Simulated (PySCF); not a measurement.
Species: C5H5F3N2.
Cartesian coordinates in Å at the GFN2-xTB level; atoms count from 1:
```xyz
15
C5H5F3N2 angstrom
C     -0.4161   -1.6746    0.1163
N      0.3396   -0.4693   -0.0912
C      1.6491   -0.3702   -0.4441
C      1.9309    0.9671   -0.5247
N      0.8276    1.6888   -0.2306
C     -0.1094    0.8104    0.0248
C     -1.5108    1.1351    0.4010
F     -1.7469    2.4384    0.4605
F     -1.8464    0.6158    1.6038
F     -2.4042    0.6087   -0.4671
H     -0.8009   -1.7096    1.1372
H     -1.2582   -1.7185   -0.5770
H      0.2301   -2.5337   -0.0513
H      2.2604   -1.2338   -0.6055
H      2.8509    1.4534   -0.7740
```

Computed with PySCF 2.14.0, density-fitted response routines, TDDFT wB97X-D/def2-SVPD, vertical, gas phase, core orbitals frozen in the response.

Ground-to-excited transition dipoles (e·a0, same axes as the geometry; the sign carries no meaning), for the states with f of 0.002 or more among the lowest 7:

| state | E (eV) | μx | μy | μz |
| --- | --- | --- | --- | --- |
| S1 | 6.220 | 0.868 | -0.670 | -0.231 |
| S2 | 6.345 | 0.037 | 0.001 | 0.140 |
| S3 | 7.108 | -0.048 | -0.005 | -0.348 |
| S4 | 7.109 | -0.378 | 0.032 | 0.059 |
| S5 | 7.804 | -0.034 | -0.001 | -0.127 |
| S6 | 7.989 | 0.054 | 0.001 | 0.199 |
| S7 | 8.119 | 1.075 | 1.132 | -0.291 |

Problem. What oscillator strength does each state have?

Solution. f = (2/3) ΔE |μ|² with ΔE in hartree (27.2114 eV).

```tsv
state	|μ|² (au)	|μ| (D)	f
S1	1.256	2.85	0.191
S2	0.021	0.37	0.003
S3	0.123	0.89	0.021
S4	0.147	0.98	0.026
S5	0.017	0.33	0.003
S6	0.042	0.52	0.008
S7	2.521	4.04	0.501
```

Problem. What is the point group, and which symmetry does each of these states have?

Solution. Cs. Polarised normal to the mirror plane, so A″: S2, S3, S5 and S6. Polarised in the mirror plane, so A′: S1, S4 and S7.

Problem. Which bond between heavy atoms lies closest to the direction of the S7 transition dipole?

Solution. N5–C6, at 3° from it; next C1–N2 at 12°.

Problem. What angle do the transition dipoles of S4 and S7 make?

Solution. |cos θ| = |μa·μb| / (|μa| |μb|) = 0.64, so θ ≈ 51° (taken between 0 and 90°, since the signs are arbitrary).

Problem. How is the summed strength of these states shared among x, y and z?

Solution. (2/3) Σ ΔE μα² gives 0.371 for x, 0.323 for y and 0.061 for z, 0.755 in all.

Problem. What peak molar absorption coefficient would the strongest computed level give as a lone Gaussian band 0.5 eV wide at half height?

Solution. ε(max) = 2.175×10⁸ f / FWHM, with the width in cm⁻¹. S7: 2.175×10⁸ × 0.5013 / 4033 ≈ 27000 L mol⁻¹ cm⁻¹.

The TDDFT wB97X-D/def2-SVPD run behind this (15 atoms in its input) needed 86 s of wall time on one thread (processor not recorded).
